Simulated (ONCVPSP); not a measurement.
# Before and after: ONCV potential for Cm (Z = 96)

ONCVPSP 4.0.1 input, shortened (lines: element, Z, core and valence counts, functional; n l f; lmax; l rc ep ncon nbas qcut; lloc lpopt rc5 dvloc0; l nproj debl; icmod fcfact rcfact), PBE, fully relativistic:

```
  Cm 96.00   13    5        4      upf
    1    0    2.00
    2    0    2.00
    2    1    6.00
    3    0    2.00
    3    1    6.00
    3    2   10.00
    4    0    2.00
    4    1    6.00
    4    2   10.00
    4    3   14.00
    5    0    2.00
    5    1    6.00
    5    2   10.00
    5    3    7.00
    6    0    2.00
    6    1    6.00
    6    2    1.00
    7    0    1.50
    3
    0    2.60    0.00    4    8    5.00
    1    2.80    0.00    4    8    5.20
    2    2.80    0.00    4    8    4.00
    3    1.10    0.00    4    7    9.10
    4    5    0.85    3.00
    0    2    2.50
    1    2    0.70
    2    2    3.10
    3    3    0.90
    1    0.40    0.00
```

Open shells are filled in proportion to 2j + 1.

In the p channel the program set the typed energies aside and used -0.963, 0.250 Ha (j = l + 1/2; the other j can differ).

Change: d: qcut 3.2.

Cutoffs: the cutoffs (Ha) at which the residual kinetic energy of the hardest occupied pseudo-wave falls to 1 and 0.1 mHa per electron; they do not see the model core or the augmentation charge, which bear on the density cutoff. Errors are all-electron minus pseudo energies relative to the spin-unpolarised reference configuration.

Task: What does the change do?

Result: The potential gets neither clearly harder nor softer (157 Ha and 180 Ha → 157 Ha and 180 Ha); both files keep a bound ghost (d, f, p, s); of the 4 tests that both files solve, the error grows in 1 and shrinks in 0 by more than 15 % and 0.3 meV (median size 1.3 → 1.3 meV); the range in which the d3/2 phases agree narrows (upper end at the end of the scan → 1.5).

```csv
quantity,base,changed
"cutoff, loose",157 Ha,157 Ha
"cutoff, tight",180 Ha,180 Ha
loose cutoff by channel,"s 7.5 Ha, p 7.8 Ha, d 5.9 Ha, f 157 Ha","s 7.5 Ha, p 7.8 Ha, d 5.9 Ha, f 157 Ha"
bound ghosts,"s, p3/2, d5/2, f7/2, p1/2, d3/2, f5/2","s, p3/2, d5/2, f7/2, p1/2, f5/2"
GHOST(+) flags under 300 eV,s at 54.6 eV,"d3/2 at 42.5 eV, s at 54.6 eV"
"error for 5f7 6s2 6p6 6d1 7s2, meV [ΔE -2.91 eV]",-0.2,-0.1
"error for 5f7 6s2 6p6 6d1 7s1, meV [ΔE 4.25 eV]",-0.2,-0.2
"error for 5f7 6s2 6p6 6d1 7s0, meV [ΔE 17.08 eV]",-2.4,-2.5
"error for 5f6 6s2 6p6 6d2 7s2, meV [ΔE 3.11 eV]",-3.8,-24
s: phases at 2.64 bohr within 0.05 rad from the reference energy up to (Ha; the scan ends near 5),1.7,1.7
p3/2: phases at 2.84 bohr within 0.05 rad from the reference energy up to (Ha; the scan ends near 5),3.2,3.2
p1/2: phases at 2.84 bohr within 0.05 rad from the reference energy up to (Ha; the scan ends near 5),2.9,2.9
d5/2: phases at 2.84 bohr within 0.05 rad from the reference energy up to (Ha; the scan ends near 5),to the end of the scan,to the end of the scan
d3/2: phases at 2.84 bohr within 0.05 rad from the reference energy up to (Ha; the scan ends near 5),to the end of the scan,1.5
f7/2: phases at 1.12 bohr within 0.05 rad from the reference energy up to (Ha; the scan ends near 5),to the end of the scan,to the end of the scan
f5/2: phases at 1.12 bohr within 0.05 rad from the reference energy up to (Ha; the scan ends near 5),to the end of the scan,to the end of the scan
"rms error of d²Exc/dni dnj with the model core, mHa",2.19,2.19
```

 A true bound ghost makes a file unfit for plane-wave use even where its test errors are small: the radial tests pick states by their node count and pass the ghost by.

Cost: of two timed runs behind this, the shorter took 9.7 s of wall time and the longer 9.8 s, on one thread (processor not recorded).
